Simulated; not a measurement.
Task: The mean radii <r> (bohr) of the occupied orbitals of an atom or ion are listed with their occupations. All-electron calculation, non-relativistic Kohn-Sham, PBE, spin-polarised, spherical densities, point nucleus. Program: a radial shooting solver on a logarithmic mesh with Libxc functionals.

orbital  occ.      <r>
1s up       1  0.01481
1s down     1  0.01481
2s up       1  0.06176
2s down     1  0.06176
2p up       3  0.05201
2p down     3  0.05201
3s up       1   0.1525
3s down     1   0.1525
3p up       3   0.1443
3p down     3   0.1443
3d up       5   0.1245
3d down     5   0.1245
4s up       1   0.3196
4s down     1   0.3196
4p up       3   0.3173
4p down     3   0.3173
4d up       5   0.3100
4d down     5   0.3100
4f up       7   0.2905
4f down     7   0.2905
5s up       1   0.6426
5s down     1   0.6426
5p up       3   0.6641
5p down     3   0.6641
5d up       5   0.7213
5d down     5   0.7213
6s up       1    1.486
6s down     1    1.484
6p up       3    1.689
6p down     3    1.683
5f up       7   0.9711
5f down     7   0.9699
7s up       1    4.098

Name the element and its charge. Open shells, if any, are filled with parallel spins first.

Result: Z = 102, nobelium, charge +1: No+ in [Rn] 5f14 7s1. The 1s radius gives Z: for a bare nucleus <r> = 1.5/Z, 0.01471 bohr for Z = 102, and screening makes it slightly larger (0.01481 here). The occupations add up to 101, and the charge is Z minus that.

Run time: the calculation behind this took 0.37 s of wall time on one thread (processor not recorded).
